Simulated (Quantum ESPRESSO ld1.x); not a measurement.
Input file for ld1.x (Quantum ESPRESSO 7.5):

```
 &input
    zed=88.0,
    iswitch=1,
    rel=1,
    lsd=1,
    dft='PW',
    config='[He] 2s2',
    verbosity='high',
    prefix='ld1',
    max_out_wfc=37,
    file_charge='ld1.rho',
 /
```

Command: `OMP_NUM_THREADS=1 ld1.x < ld1.in > ld1.out`

Standard output:

```
     Program LD1 v.7.5 starts

     --------------------------- All-electron run ----------------------------

     scalar relativistic calculation

     atomic number is 88.00
     dft =PW   lsd =1 sic =0 latt =0  beta=0.20 tr2=1.0E-14
     Exchange-correlation= PW
                           (   1   4   0   0   0   0   0)
     mesh =2137 r(mesh) = 100.55081 a.u. xmin = -8.00 dx = 0.00800
     1 Ry =  13.60569312 eV, c = 137.03599908

     n l     nl                  e(Ry)          e(Ha)          e(eV)
     1 0     1S 1( 1.00)   -8494.725152131   -4247.362576065-115576.6235841
     2 0     2S 1( 1.00)   -2129.973461028   -1064.986730514 -28979.7652709
     1 0     1S 2( 1.00)   -8494.725152131   -4247.362576065-115576.6235841
     2 0     2S 2( 1.00)   -2129.973461028   -1064.986730514 -28979.7652709

     final scf error:  3.6E-15 reached in  19 iterations

     Etot =  -21699.041962 Ry,  -10849.520981 Ha, -295230.505996 eV
     Total magnetization:    0.00 Bohr mag.

     Ekin =   27907.820342 Ry,   13953.910171 Ha,  379705.239307 eV
     Encl =  -49953.136435 Ry,  -24976.568218 Ha, -679647.044869 eV
     Eh   =     500.839141 Ry,     250.419571 Ha,    6814.263658 eV
     Exc  =    -154.565010 Ry,     -77.282505 Ha,   -2102.964092 eV

     normalization and overlap integrals

     s(1S/1S) =  1.000000  <r> =   0.0145  <r2> =    0.0003  r(max) =   0.0088
     s(1S/2S) = -0.050236
     s(2S/2S) =  1.000000  <r> =   0.0590  <r2> =    0.0041  r(max) =   0.0503
     s(1S/1S) =  1.000000  <r> =   0.0145  <r2> =    0.0003  r(max) =   0.0088
     s(1S/2S) = -0.050236
     s(2S/2S) =  1.000000  <r> =   0.0590  <r2> =    0.0041  r(max) =   0.0503

     ------------------------ End of All-electron run ------------------------
```

Run on one thread of a shared host, so times are rough (Intel(R) Xeon(R) Processor @ 2.60GHz): 0.54 s of CPU time, 0.58 s wall, 19 iterations on 2137 mesh points.
